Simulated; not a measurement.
# Worked example: C2H6AlBr + C4H10 → C3H9Al + C3H7Br

Gas-phase species: C2H6AlBr `C[CH2][AlH][Br]`, singlet; C4H10 (butane) `CCCC`, singlet; C3H9Al `C[CH2][AlH][CH3]`, singlet; C3H7Br (1-bromopropane) `CCCBr`, singlet. The partners trade Br for CH3: Al–Br and C–CH3 bonds give way to Al–CH3 and C–Br.

Shapes, held fixed at every level: PBE0-D4/def2-TZVP. Flexible molecules stand in one conformer, not always the lowest. Programs: an electronic-structure code. Electronic energies: no zero-point or thermal term.

At CCSD(T)/def2-TZVPP; 1 Eh = 2625.50 kJ/mol:

| species | energy (Eh) |
| --- | --- |
| C2H6AlBr | -2894.445642 |
| C4H10 | -158.155948 |
| C3H9Al | -361.506676 |
| C3H7Br | -2691.026243 |

Q: Work out ΔE of the reaction at this level.

A: 
1. Products less reactants: (-361.506676) + (-2691.026243) − [(-2894.445642) + (-158.155948)] = 0.068671 Eh = +180.3 kJ/mol.

Other levels give +171.4 (PBE-D4/def2-TZVPP) to +199.7 kJ/mol (HF/def2-TZVPP). No measured value is set beside it here. Relativity is left out for Br. Outer-core shells of Br are correlated, in sets that cover them unevenly.

Cost: 28 timed runs behind this (inputs of 10 to 14 atoms) took 1.4 s to 3.4 min of wall time each (median 5.2 s), on 1 to 4 threads of Arm Neoverse V2 or Intel Xeon at 2.8 GHz (where recorded), plus one NVIDIA H100 GPU for one of the runs. Some hosts and some GPUs were shared, so the times are rough. The program was a development build.
